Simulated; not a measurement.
Calculated with an electronic-structure code (gas phase, PBE0-D4/def2-TZVP geometries, no zero-point term in ΔE). CBS: MP2 limit from def2 TZ/QZ plus the TZ coupled-cluster correction, frozen cores. This one scheme is used for every species. Functionals use def2-TZVPP. Each species was taken in one conformer, which may not be the lowest.

Consider the ligand exchange at the Al–N bond: `[NH2][AlH][CH]=O` + H–F → `O=[CH][AlH][F]` + NH₃.

`[NH2][AlH][CH]=O`:

Cartesian coordinates in Å:
```
N 0.586 0.587 -1.297
Al -0.740 0.155 -0.228
C -0.072 -0.706 1.478
O 1.128 -0.835 1.595
H 0.520 1.026 -2.201
H 1.549 0.410 -1.053
H -2.252 0.432 -0.610
H -0.718 -1.070 2.317
```

H–F:

Cartesian coordinates in Å:
```
F -0.197 -0.137 -0.392
H 0.197 0.137 0.392
```

`O=[CH][AlH][F]`:

Z-matrix (Å, degrees):
```
C
Al 1 2.014
O 1 1.211 2 115.6
H 1 1.117 2 125.9 3 -180.0
F 2 1.650 1 118.7 3 -180.0
H 2 1.572 1 121.3 3 0.0
```

NH₃:

Z-matrix (Å, degrees):
```
N
H 1 1.013
H 1 1.013 2 107.1
H 1 1.013 2 107.1 3 -114.5
```

CCSD(T)/CBS gives -0.90 eV.

Another level gave -0.96 eV. Which?
A. CCSD(T)/def2-TZVPP
B. revPBE-D4/def2-TZVPP
C. LDA (SPW92)/def2-TZVPP
D. B2PLYP/def2-TZVPP

D. B2PLYP -0.96, revPBE-D4 -0.86, CCSD(T)/def2-TZVPP -0.90, LDA (SPW92) -0.81 eV.

Largest T1 diagnostic among the species: 0.015.

At CCSD(T), def2-SVP lies −0.04 eV from the extrapolated value and def2-TZVPP −0.00 eV. Leaving LDA and LC-ωPBE aside and taking each functional with its dispersion term where it has one, the values, not all of them listed here, spread over 0.11 eV, from B97M-V to revPBE-D4. LDA lies +0.10 eV from PBE without D4.

CCSD(T)/CBS has its own doubt, a few kJ/mol and more with outer-core shells, so smaller differences from it don't rank the levels.

Wall times of runs on species here (2 to 8 atoms): CCSD(T)/def2-SVP single point (4 runs), 0.15 to 2.1 s each; PBE0-D4/def2-TZVPP single point (4 runs), 0.15 to 2.7 s each; PBE-D4/def2-TZVPP single point (4 runs), 0.2 to 2.4 s each; B97M-V/def2-TZVPP single point (4 runs), 0.45 to 9 s each; CCSD(T)/def2-TZVPP single point (4 runs), 0.25 to 46 s each; PBE0-D4/def2-TZVP vibrational analysis (4 runs), 1.2 to 96 s each. They ran on 2 threads of AMD EPYC 7R13 or Arm Neoverse V1 (where recorded). Some hosts were shared with other jobs. The program was a development build.
